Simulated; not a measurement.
All-electron atom: Nb IV in [Kr] 4d1.5 5s0.5 (fractional occupations, a model configuration). Method: non-relativistic Kohn-Sham, revTPSS, spin-polarised, spherical densities, point nucleus; open shells are filled with parallel spins first (spin-orbit coupling, left out, can overturn this in heavy ions); meta-GGA in the generalised Kohn-Sham scheme; relativity is left out, which matters for an element this heavy; computed with a radial shooting solver on a logarithmic mesh with Libxc functionals.

Local quantities along the radius. ELF = 1/(1 + alpha^2) is the electron localisation function; alpha = (tau - tau_W)/tau_unif compares the Pauli kinetic energy density with that of the uniform gas (summed over spins); -r V(r) is the screened charge that the Kohn-Sham potential of spin up presents (atomic units).

| r (bohr) | ELF | alpha | -r V(r) |
|---|---|---|---|
| 0.001221 | 1.000 | 0.01776 | 40.98 |
| 0.001615 | 1.000 | 0.01855 | 40.91 |
| 0.002155 | 1.000 | 0.01969 | 40.80 |
| 0.002851 | 1.000 | 0.02126 | 40.67 |
| 0.003772 | 0.999 | 0.02354 | 40.49 |
| 0.005031 | 0.999 | 0.02708 | 40.24 |
| 0.006657 | 0.999 | 0.03245 | 39.93 |
| 0.008808 | 0.998 | 0.04126 | 39.52 |
| 0.01165 | 0.997 | 0.05671 | 39.00 |
| 0.01554 | 0.992 | 0.08744 | 38.30 |
| 0.02057 | 0.978 | 0.1515 | 37.45 |
| 0.02721 | 0.916 | 0.3026 | 36.39 |
| 0.03629 | 0.683 | 0.6818 | 35.02 |
| 0.04802 | 0.366 | 1.315 | 33.39 |
| 0.06354 | 0.327 | 1.436 | 31.56 |
| 0.08474 | 0.577 | 0.8560 | 29.37 |
| 0.1121 | 0.761 | 0.5597 | 26.94 |
| 0.1484 | 0.686 | 0.6770 | 24.06 |
| 0.1963 | 0.344 | 1.380 | 20.96 |
| 0.2618 | 0.370 | 1.304 | 17.81 |
| 0.3464 | 0.708 | 0.6424 | 14.79 |
| 0.4583 | 0.768 | 0.5491 | 11.95 |
| 0.6113 | 0.434 | 1.142 | 9.384 |
| 0.8088 | 0.198 | 2.010 | 7.481 |
| 1.07 | 0.690 | 0.6707 | 6.218 |
| 1.427 | 0.776 | 0.5372 | 4.984 |
| 1.889 | 0.441 | 1.127 | 4.213 |
| 2.499 | 0.166 | 2.243 | 3.770 |
| 3.306 | 0.196 | 2.025 | 3.492 |
| 4.41 | 0.224 | 1.859 | 3.381 |
| 5.835 | 0.085 | 3.282 | 3.262 |

On this mesh the ELF has minima near r = 0.055, 0.23, 0.81, 2.9 bohr, which separate the shells, and maxima near 0.13 (0.76), 0.40 (0.78), 1.2 (0.80), 3.8 (0.23).

Run time: the calculation behind this took 0.21 s (wall time) on one thread (processor not recorded).
